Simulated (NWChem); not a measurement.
BH4OF; SMILES of its parts FB.O

```xyz
7

B     -0.6904     0.3072     0.0000
H     -1.3008     0.2098     1.0510
H     -1.3008     0.2098    -1.0510
F      0.3382     1.2197     0.0000
O      0.1657    -1.1764     0.0000
H      0.7489    -1.1722     0.7731
H      0.7489    -1.1722    -0.7731
```
Atoms are numbered in this order, from 1.

All runs use the structure optimised with PBE0/def2-SVP.

 Unshifted, non-relativistic core excitations; the lowest 4 roots alone, so stronger bands may lie above.

List the first B K-edge excitations from B3LYP/cc-pVTZ, restricted-window TDA (NWChem).


```json
[
 {"state": "S1", "energy (eV)": "182.3", "dipole oscillator strength": "0.0084", "leading excitation (squared amplitude)": "1s of atom 1 or its equivalents → LUMO (0.98)"},
 {"state": "S2", "energy (eV)": "184.4", "dipole oscillator strength": "0.0010", "leading excitation (squared amplitude)": "1s of atom 1 or its equivalents → LUMO+1 (1.00)"},
 {"state": "S3", "energy (eV)": "184.6", "dipole oscillator strength": "0.0343", "leading excitation (squared amplitude)": "1s of atom 1 or its equivalents → LUMO+2 (0.94)"},
 {"state": "S4", "energy (eV)": "185.7", "dipole oscillator strength": "0.0201", "leading excitation (squared amplitude)": "1s of atom 1 or its equivalents → LUMO+3 (0.94)"}
]
```
